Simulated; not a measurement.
Species: Am3+. Configuration: [Rn] 5f6. All-electron calculation, Dirac Kohn-Sham, LDA (Slater exchange, Perdew-Wang correlation), spin-unpolarised, spherical densities, point nucleus; open shells fill j = l - 1/2 first. Program: a radial shooting solver on a logarithmic mesh with Libxc functionals.

Normalised radial functions P(r) = r R(r) (large component), r in bohr:

| r | 5d5/2 | 5f5/2 | 5f7/2 |
|---|---|---|---|
| 0.0005295 | 0.0000 | 0.0000 | 0.0000 |
| 0.0007119 | 0.0000 | 0.0000 | 0.0000 |
| 0.0009496 | 0.0000 | 0.0000 | 0.0000 |
| 0.001277 | 0.0000 | 0.0000 | 0.0000 |
| 0.001716 | 0.0001 | 0.0000 | 0.0000 |
| 0.002308 | 0.0002 | 0.0000 | 0.0000 |
| 0.003078 | 0.0004 | 0.0000 | 0.0000 |
| 0.004138 | 0.0010 | 0.0000 | 0.0000 |
| 0.005564 | 0.0022 | 0.0000 | 0.0000 |
| 0.00748 | 0.0050 | 0.0001 | 0.0000 |
| 0.009977 | 0.0108 | 0.0002 | 0.0001 |
| 0.01341 | 0.0230 | 0.0005 | 0.0004 |
| 0.01803 | 0.0473 | 0.0014 | 0.0011 |
| 0.02405 | 0.0912 | 0.0037 | 0.0031 |
| 0.03234 | 0.1676 | 0.0096 | 0.0083 |
| 0.04348 | 0.2815 | 0.0238 | 0.0212 |
| 0.05845 | 0.4160 | 0.0551 | 0.0501 |
| 0.07796 | 0.5060 | 0.1145 | 0.1060 |
| 0.1048 | 0.4424 | 0.2168 | 0.2041 |
| 0.1409 | 0.1203 | 0.3532 | 0.3377 |
| 0.1895 | -0.3848 | 0.4702 | 0.4566 |
| 0.2527 | -0.7132 | 0.4653 | 0.4613 |
| 0.3398 | -0.4782 | 0.2431 | 0.2555 |
| 0.4568 | 0.3209 | -0.1868 | -0.1589 |
| 0.6142 | 1.0945 | -0.6554 | -0.6227 |
| 0.8191 | 1.2570 | -0.9301 | -0.9068 |
| 1.101 | 0.8603 | -0.9272 | -0.9216 |
| 1.481 | 0.3729 | -0.7172 | -0.7274 |
| 1.975 | 0.1041 | -0.4545 | -0.4719 |
| 2.655 | 0.0159 | -0.2263 | -0.2421 |
| 3.57 | 0.0011 | -0.0828 | -0.0920 |
| 4.799 | 0.0000 | -0.0197 | -0.0230 |

5d5/2: eigenvalue -134.10 eV, 2 radial nodes at r = 0.152, 0.411 bohr, <r> = 0.836 bohr, 90 % of the charge inside 1.22 bohr. 5f5/2: eigenvalue -29.913 eV, 1 radial node at r = 0.406 bohr, <r> = 1.24 bohr, 90 % of the charge inside 1.97 bohr. 5f7/2 (empty): eigenvalue -28.645 eV, 1 radial node at r = 0.413 bohr, <r> = 1.27 bohr, 90 % of the charge inside 2.03 bohr.

Time and hardware: the calculation behind this needed 0.28 s of wall time on one thread (processor not recorded).
